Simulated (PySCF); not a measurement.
Atomic charges by several schemes

(MeGaNH)3 ring, C3H12Ga3N3.
Geometry (PBE0-D3(BJ)/def2-SVP, Å), atoms numbered from 1 in this order:
```xyz
21
C3H12Ga3N3 angstrom
Ga    -0.6601    1.7725    0.2217
C     -1.3410    3.6013    0.4436
N      0.4783    1.2765   -1.1315
Ga     1.1588   -0.4017   -1.4359
C      2.3529   -0.8450   -2.9308
N      0.6165   -1.6401   -0.1927
Ga    -0.5092   -1.3478    1.2285
C     -1.0501   -2.7542    2.4876
N     -1.0880    0.3905    1.3525
H     -0.8626    4.0826    1.3111
H     -1.1342    4.2154   -0.4450
H     -2.4271    3.5987    0.6219
H      0.7402    1.9999   -1.7947
H      2.5313    0.0236   -3.5809
H      3.3240   -1.1978   -2.5501
H      1.9224   -1.6535   -3.5416
H      0.9613   -2.5881   -0.3126
H     -1.4577   -2.3290    3.4165
H     -1.8280   -3.3905    2.0364
H     -0.1986   -3.4022    2.7448
H     -1.7158    0.6048    2.1217
```

Density: PBE0/pcSseg-1 (pcSseg-2 on Ga) (PySCF); schemes: Mulliken, IAO, Hirshfeld and ESP-fitted. Isolated species at its PBE0-D3(BJ)/def2-SVP geometry (one conformer only). The calculation is non-relativistic, for gallium too.

Q: At which atom do the 4 schemes differ most?

A: At N6: from -1.260 (ESP-fitted) to -0.423 e (Hirshfeld), 0.837 e apart.

Q: Which atoms carry the highest charge in the Mulliken, IAO, Hirshfeld and ESP-fitted schemes?

A: All schemes pick atoms of one kind: Mulliken Ga1 (+0.595); IAO Ga1, Ga4 and Ga7 (+0.875); Hirshfeld Ga1 (+0.488); ESP-fitted Ga7 (+1.182).

Q: Which atoms carry the lowest charge in the Mulliken, IAO, Hirshfeld and ESP-fitted schemes?

A: All schemes agree: Mulliken N6 (-0.766); IAO N6 (-0.854); Hirshfeld N6 (-0.423); ESP-fitted N6 (-1.260).

Q: Tabulate the Mulliken, IAO, Hirshfeld and ESP-fitted charges.

A: In e:

```csv
atom,environment,Mulliken,IAO,Hirshfeld,ESP-fitted
Ga1,gallium bonded to C and 2 N,+0.595,+0.875,+0.488,+1.165
C2,carbon bonded to Ga and 3 H,-0.469,-0.729,-0.248,-0.854
N3,nitrogen bonded to 2 Ga and H,-0.761,-0.851,-0.421,-1.229
Ga4,gallium bonded to C and 2 N,+0.593,+0.875,+0.487,+1.173
C5,carbon bonded to Ga and 3 H,-0.469,-0.729,-0.248,-0.878
N6,nitrogen bonded to 2 Ga and H,-0.766,-0.854,-0.423,-1.260
Ga7,gallium bonded to C and 2 N,+0.593,+0.875,+0.487,+1.182
C8,carbon bonded to Ga and 3 H,-0.470,-0.729,-0.249,-0.880
N9,nitrogen bonded to 2 Ga and H,-0.763,-0.853,-0.422,-1.246
H10,hydrogen on C2,+0.158,+0.153,+0.034,+0.183
H11,hydrogen on C2,+0.145,+0.149,+0.032,+0.181
H12,hydrogen on C2,+0.152,+0.152,+0.033,+0.180
H13,hydrogen on N3,+0.183,+0.253,+0.084,+0.379
H14,hydrogen on C5,+0.145,+0.149,+0.032,+0.188
H15,hydrogen on C5,+0.156,+0.153,+0.034,+0.189
H16,hydrogen on C5,+0.155,+0.152,+0.033,+0.185
H17,hydrogen on N6,+0.185,+0.253,+0.084,+0.395
H18,hydrogen on C8,+0.146,+0.149,+0.033,+0.189
H19,hydrogen on C8,+0.158,+0.153,+0.034,+0.184
H20,hydrogen on C8,+0.150,+0.151,+0.033,+0.188
H21,hydrogen on N9,+0.184,+0.253,+0.084,+0.386
```

Mean size of the charges over all atoms: ESP-fitted 0.605 e, IAO 0.452 e, Mulliken 0.352 e, Hirshfeld 0.192 e. Each set sums to the total charge, 0, to within 0.001 e. The ESP scheme fits charges at the nuclei, held to the total charge, to the electrostatic potential on points at 1.4 to 2.0 times the van der Waals radii.

Q: How closely do the schemes follow one another over all atoms?

A: Correlation coefficient and root-mean-square difference: IAO with ESP-fitted 1.00, 0.202 e; Mulliken with ESP-fitted 0.99, 0.333 e; Mulliken with IAO 0.99, 0.151 e; Hirshfeld with ESP-fitted 0.98, 0.492 e; IAO with Hirshfeld 0.98, 0.302 e; Mulliken with Hirshfeld 0.97, 0.181 e.

Q: How many electrons does the Hirshfeld scheme count on N3?

A: Z − q = 7 − (-0.421) ≈ 7.422.

Time and hardware: the PBE0/pcSseg-1 Ga:pcSseg-2 NMR shielding run behind this (21 atoms in its input) took 55 s of wall time on 2 threads of AMD EPYC 9R45, with a peak memory of 3 GiB. The host was shared, so the time is rough.
